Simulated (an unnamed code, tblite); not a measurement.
Cost and result up the ladder for cis-NiI2(PMe2H)2 (C4H14I2NiP2) (23 atoms). The state is a singlet with charge 0. Geometry: r2SCAN-D4/def2-SVP.

```xyz
23

Ni   -0.177    0.342    1.227
I    -0.484   -0.986    3.371
I    -0.495    2.585    2.377
P     0.013    1.462   -0.580
C    -1.456    2.385   -1.164
C     1.406    2.639   -0.750
H     0.254    0.656   -1.736
H    -2.320    1.707   -1.209
H    -1.269    2.808   -2.164
H    -1.678    3.186   -0.445
H     1.271    3.454   -0.025
H     2.350    2.123   -0.523
H     1.443    3.038   -1.775
P     0.096   -1.547    0.271
C     1.510   -2.596    0.773
C    -1.336   -2.686    0.214
H     0.371   -1.450   -1.129
H     2.438   -2.006    0.730
H     1.596   -3.464    0.101
H     1.356   -2.927    1.810
H    -1.577   -3.000    1.239
H    -2.207   -2.158   -0.203
H    -1.104   -3.563   -0.411
```

The unnamed code on 6 threads of Intel Xeon on a shared host; xTB runs through tblite. Times are rough, summed over both states, and most runs start from the orbitals of an earlier one. No level here is sound enough to serve as a yardstick. The other state is a triplet at its own geometry.

In the def2 sets I takes a core potential; there is no spin–orbit coupling. The xTB rows come from tblite. B3LYP takes the VWN-RPA correlation. The name describes the singlet; other states may take another shape.

Run but left out: HF/STO-3G (singlet: restricted singlet, unstable in another Hartree–Fock run and untested here); HF/def2-SVP, MP2/def2-SVP (singlet: restricted singlet, unstable towards broken spin symmetry).

xTB has no spin-polarisation term.

```
                         level  functions  wall time  triplet − singlet (eV)                                  remarks
                      GFN2-xTB         75          –                    0.51                                        –
                      GFN1-xTB         89          –                    0.95                                        –
         LDA (SPW92)/def2-TZVP        427       28 s                    0.76  restricted SCF unstable in HF (singlet)
PBE-D4/def2-TZVP (with forces)        427       57 s                    0.37  restricted SCF unstable in HF (singlet)
           r2SCAN-D4/def2-TZVP        427       84 s                   -0.02  restricted SCF unstable in HF (singlet)
            B3LYP-D4/def2-TZVP        427    1.8 min                   -0.12  restricted SCF unstable in HF (singlet)
             PBE0-D4/def2-TZVP        427    2.4 min                   -0.16  restricted SCF unstable in HF (singlet)
```
